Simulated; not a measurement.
The numbers below are computed, except where a source is named.
Ionisation of Po, [Hg] 6p4, to Po+, [Hg] 6p3, under several functionals. Dirac Kohn-Sham, spin-unpolarised, spherical densities, point nucleus; open shells fill j = l - 1/2 first; a radial shooting solver on a logarithmic mesh with Libxc functionals.

| functional | E(Po) (hartree) | Exc (hartree) | IE (eV) | -e(HOMO) (eV) | <r> HOMO (bohr) | IE error (eV) |
|---|---|---|---|---|---|---|
| exchange-only PBE | -22242.6705 | -401.9350 | 7.397 | 3.998 | 3.076 | -1.021 |
| PBEsol | -22241.9538 | -401.2274 | 8.231 | 4.767 | 2.970 | -0.187 |
| BP86 | -22250.2519 | -409.6011 | 8.348 | 4.884 | 2.973 | -0.070 |
| HCTH/407 | -22260.0611 | -419.7928 | 8.303 | 4.843 | 2.991 | -0.115 |
| OLYP | -22255.3776 | -414.9431 | 7.979 | 4.522 | 2.991 | -0.440 |
| LDA (Slater exchange, Perdew-Wang correlation) | -22236.0197 | -395.2459 | 8.411 | 4.928 | 2.973 | -0.007 |
| RPBE | -22248.4079 | -407.7403 | 8.140 | 4.695 | 2.991 | -0.278 |
| revPBE | -22248.2393 | -407.5713 | 8.142 | 4.692 | 2.983 | -0.276 |

NIST Atomic Spectra Database: 8.418 eV (measured). Closest: LDA (Slater exchange, Perdew-Wang correlation). The Delta-SCF values span 1.01 eV, the total energies 24.04 hartree. The highest occupied level is 6p3/2. Spin polarisation and multiplet splitting are left out, so open shells lie too high by an amount that depends on their filling.

Beside tabulated values, note that spin-unpolarised runs miss the spin-polarisation part of the exchange energy of open shells.

Cost: 16 timed runs behind this took 0.24 to 0.28 s of wall time each (median 0.26 s), on one thread (processor not recorded).
